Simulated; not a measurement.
Input (B3LYP-D3(BJ)/def2-TZVP):

Input:
```yaml
crystal:
  periodic: [false, false, false]
  atoms:
    - {symbol: Li, position_ang: [-0.73622933, -0.65693652, -0.74260749]}
    - {symbol: Cl, position_ang: [0.75475520, 0.70475856, 0.72219078]}
basis:
  gaussian:
    orbitals: def2-TZVP
hamiltonian:
  xc: b3lyp
  dispersion: d3bj
magnetization: {spin_polarized: true, initial_magnetization: 2}
relax: {f_tol: 0.002, max_steps: 150}
```

Output:

```
WARN dft: RAYON_NUM_THREADS=1 ignored (pool sized by the plan → 1); use --threads N
Functional definition: B3LYP
integrals: 0.01 GiB planned
392 factors; their error is unknown
mean field: 0.13 GiB planned
mean field evaluation 1: about -12725.4046 eV, gradient 4.6e0 eV
mean field evaluation 2: about -12725.5218 eV, gradient 1.6e0 eV
mean field evaluation 4: about -12725.5362 eV, gradient 8.4e-2 eV
mean field evaluation 8: about -12725.5670 eV, gradient 2.0e-3 eV
mean field evaluation 16: about -12725.4463 eV, gradient 6.8e-1 eV
mean field -12725.56695508 eV, -467.6559599003 hartree, gradient 1.2e-5 eV, S^2 2.003197; 1 other end points of the search recorded, 0 dependent functions left out
the calculation of the forces begins
reference -12725.56714767 eV, -467.6559669778 hartree; 11, 9 occupied and 40, 42 virtual orbitals, 392 factors
relax step   1: F+E_penalty+E_count = -12725.60603703 eV  Δ(F+E_penalty+E_count) = +0.000e0 eV  max|allowed force component| = 1.532e-1 eV/Å  Δτ_max = 0.0000 Å  (51 SCF iters, accepted)
these checks for a lower state are left out or cut short: starts, cluster_reference, orbital_swaps, neighbouring_geometries, increment
integrals: 0.01 GiB planned
392 factors; their error is unknown
mean field: 0.13 GiB planned
mean field -12725.58800355 eV, -467.6567334172 hartree, gradient 7.5e-6 eV, S^2 2.003197; 0 other end points of the search recorded, 0 dependent functions left out
the calculation of the forces begins
reference -12725.58819717 eV, -467.6567405324 hartree; 11, 9 occupied and 40, 42 virtual orbitals, 392 factors
relax step   2: F+E_penalty+E_count = -12725.62762431 eV  Δ(F+E_penalty+E_count) = -2.159e-2 eV  max|allowed force component| = 1.085e-1 eV/Å  Δτ_max = 0.0503 Å  (40 SCF iters, accepted)
these checks for a lower state are left out or cut short: starts, cluster_reference, orbital_swaps, neighbouring_geometries, increment
integrals: 0.01 GiB planned
392 factors; their error is unknown
mean field: 0.13 GiB planned
mean field evaluation 32: about -12725.6168 eV, gradient 4.5e-2 eV
mean field -12725.61686301 eV, -467.6577939827 hartree, gradient 1.2e-5 eV, S^2 2.003190; 0 other end points of the search recorded, 0 dependent functions left out
the calculation of the forces begins
reference -12725.61705885 eV, -467.6578011798 hartree; 11, 9 occupied and 40, 42 virtual orbitals, 392 factors
relax step   3: F+E_penalty+E_count = -12725.66915559 eV  Δ(F+E_penalty+E_count) = -4.153e-2 eV  max|allowed force component| = 1.229e-1 eV/Å  Δτ_max = 0.1218 Å  (32 SCF iters, accepted)
these checks for a lower state are left out or cut short: starts, cluster_reference, orbital_swaps, neighbouring_geometries, increment
integrals: 0.01 GiB planned
392 factors; their error is unknown
mean field: 0.12 GiB planned
mean field -12725.64134061 eV, -467.6586935179 hartree, gradient 1.3e-6 eV, S^2 2.003181; 0 other end points of the search recorded, 0 dependent functions left out
the calculation of the forces begins
reference -12725.64154744 eV, -467.6587011188 hartree; 11, 9 occupied and 40, 42 virtual orbitals, 392 factors
relax step   4: F+E_penalty+E_count = -12725.72211519 eV  Δ(F+E_penalty+E_count) = -5.296e-2 eV  max|allowed force component| = 2.006e-2 eV/Å  Δτ_max = 0.1950 Å  (37 SCF iters, accepted)
these checks for a lower state are left out or cut short: starts, cluster_reference, orbital_swaps, neighbouring_geometries, increment
integrals: 0.01 GiB planned
392 factors; their error is unknown
mean field: 0.12 GiB planned
mean field -12725.65086948 eV, -467.6590436973 hartree, gradient 7.8e-6 eV, S^2 2.003182; 0 other end points of the search recorded, 0 dependent functions left out
the calculation of the forces begins
reference -12725.65108388 eV, -467.6590515763 hartree; 11, 9 occupied and 40, 42 virtual orbitals, 392 factors
relax step   5: F+E_penalty+E_count = -12725.72494442 eV  Δ(F+E_penalty+E_count) = -2.829e-3 eV  max|allowed force component| = 1.327e-3 eV/Å  Δτ_max = 0.1099 Å  (36 SCF iters, accepted)
these checks for a lower state are left out or cut short: starts, cluster_reference, orbital_swaps, neighbouring_geometries, increment
integrals: 0.01 GiB planned
392 factors; their error is unknown
mean field: 0.12 GiB planned
mean field evaluation 64: about -12725.6503 eV, gradient 2.9e-2 eV
mean field -12725.65034757 eV, -467.6590245174 hartree, gradient 6.8e-6 eV, S^2 2.003182; 0 other end points of the search recorded, 0 dependent functions left out
the calculation of the forces begins
reference -12725.65056153 eV, -467.6590323806 hartree; 11, 9 occupied and 40, 42 virtual orbitals, 392 factors
relax step   6: F+E_penalty+E_count = -12725.72496486 eV  Δ(F+E_penalty+E_count) = -2.045e-5 eV  max|allowed force component| = 4.607e-4 eV/Å  Δτ_max = 0.0068 Å  (32 SCF iters, accepted)
these checks for a lower state are left out or cut short: starts, cluster_reference, orbital_swaps, neighbouring_geometries, increment
integrals: 0.01 GiB planned
392 factors; their error is unknown
mean field: 0.12 GiB planned
mean field -12725.65006647 eV, -467.6590141875 hartree, gradient 9.5e-6 eV, S^2 2.003182; 0 other end points of the search recorded, 0 dependent functions left out
the calculation of the forces begins
reference -12725.65028021 eV, -467.6590220422 hartree; 11, 9 occupied and 40, 42 virtual orbitals, 392 factors
relax step   7: F+E_penalty+E_count = -12725.72496758 eV  Δ(F+E_penalty+E_count) = -2.719e-6 eV  max|allowed force component| = 1.396e-5 eV/Å  Δτ_max = 0.0036 Å  (31 SCF iters, accepted)
integrals: 0.01 GiB planned
392 factors; their error is unknown
mean field: 0.12 GiB planned
mean field evaluation 96: about -12725.6501 eV, gradient 7.8e-6 eV
mean field -12725.65006647 eV, -467.6590141875 hartree, gradient 9.5e-6 eV, S^2 2.003182; 2 other end points of the search recorded, 0 dependent functions left out
the calculation of the forces begins
reference -12725.65028021 eV, -467.6590220422 hartree; 11, 9 occupied and 40, 42 virtual orbitals, 392 factors
Total energy: -12725.72518132 eV, -467.6617746071 hartree
Atom 0 at    -1.015077    -0.911604    -1.016557 Å, force    -0.000014    -0.000013    -0.000014 eV/Å
Atom 1 at     1.033602     0.959426     0.996141 Å, force     0.000014     0.000013     0.000014 eV/Å
Dipole moment:     0.147209     0.134444     0.144624 e Å
```
